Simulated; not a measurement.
CH8BGeN can be A, `CN[BH][GeH3]`, or B, `B[CH2][GeH2][NH2]`.

Calculated with an electronic-structure code (gas phase, PBE0-D4/def2-TZVP geometries, no zero-point term in ΔE). CBS: MP2 limit from def2 TZ/QZ plus the TZ coupled-cluster correction, frozen cores. DFT in def2-TZVPP. B3LYP here is the variant with VWN-RPA as its local correlation; programs differ in this. For Ge outer-core shells are correlated without core-valence functions, which leaves a few kJ/mol of doubt a bond. Scalar relativity is left out up to krypton. One conformer a species, not always the lowest.

Task: Which isomer does CCSD(T)/CBS put lower? Give the gap. (Estimate.)

Result: the program gave: A, by 56.2 kJ/mol.

Task: Give E(B) − E(A) in kJ/mol with B2PLYP, CCSD(T)/def2-TZVPP, ωB97M-V, PBE-D4, CCSD/def2-TZVPP, PBE0-D4, B3LYP. (Estimate.)

Result: the program gave: B2PLYP 60.0, CCSD(T)/def2-TZVPP 55.9, ωB97M-V 58.1, PBE-D4 71.6, CCSD/def2-TZVPP 55.3, PBE0-D4 66.4, B3LYP 68.3. None reverses the order clearly.

Largest T1 diagnostic: 0.013.

From PBE to PBE0 (25 % exact exchange), in def2-TZVPP and without D4, E(B) − E(A) moves by −5.4 kJ/mol.

Wall times of runs on species here (12 atoms): PBE-D4/def2-TZVPP single point (2 runs), 2.7 to 3.8 s each; CCSD(T)/def2-TZVPP single point (2 runs), 2.4 to 3.4 min each. They ran on 4 threads of Arm Neoverse V1 or Intel Xeon Platinum 8259CL. The hosts were shared, so the times are rough. The program was a development build.
